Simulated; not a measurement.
Reactions of `C[SiH2]S[SiH2]F`.

Computed with an electronic-structure code on PBE0-D4/def2-TZVP structures; ΔE is electronic, products minus reactants. CCSD(T)/CBS is the MP2 limit (def2-TZVPP, def2-QZVPP) plus CCSD(T) − MP2 in def2-TZVPP, frozen cores. This one scheme is used for every species, atoms too. No spin–orbit coupling; open shells (•) take unrestricted orbitals. Spin–orbit coupling would lower the free atoms: a little for F. Each species was taken in one conformer, which may not be the lowest.

| reaction | CCSD/CBS(def2) (kJ/mol) | CCSD(T)/CBS(def2) (kJ/mol) |
| --- | --- | --- |
| `C[SiH2]S[SiH2]F` → `[CH2]` (triplet) + `F[SiH2]S[SiH3]` | 474 | 486 |
| `C[SiH2]S[SiH2]F` → `F[SiH2][S]`• + `C[SiH2]`• | 387 | 398 |
| `C[SiH2]S[SiH2]F` + `OBF` → `COBF` + `F[SiH2]S[SiH3]` | 104 | 106 |
| `C[SiH2]S[SiH2]F` + HCl → `F[SiH2]S[SiH2]Cl` + CH₄ | -97 | -97 |
| `C[SiH2]S[SiH2]F` + `OC1(F)C=C1` → `COC1(F)C=C1` + `F[SiH2]S[SiH3]` | 94 | 94 |
| `C[SiH2]S[SiH2]F` + NH₃ → `N[SiH2]S[SiH2]F` + CH₄ | -57 | -56 |
| `C[SiH2]S[SiH2]F` → F• + `C[SiH2]S[SiH2]`• | 645 | 654 |
| `C[SiH2]S[SiH2]F` + `N#COC=O` → `O=CO[SiH2]F` + `C[SiH2]SC#N` | -119 | -117 |
| `C[SiH2]S[SiH2]F` → `C[SiH](F)[SiH2]S` | 80 | 81 |
| `C[SiH2]S[SiH2]F` → `C[SiH2][S]`• + `F[SiH2]`• | 401 | 412 |

Largest T1 diagnostic: 0.017, for `N#COC=O`.

Wall times of runs on species here (2 to 12 atoms): PBE0-D4/def2-TZVPP single point (21 runs), 0.2 to 16 s each on 2 to 4 threads; PBE0-D4/def2-TZVP vibrational analysis (16 runs), 1.5 s to 8.5 min each on 2 to 4 threads, plus one NVIDIA H100 GPU for one of the runs. They ran on various AMD EPYC, Arm Neoverse and Intel Xeon processors (where recorded). Some hosts and some GPUs were shared, and the program was a development build.
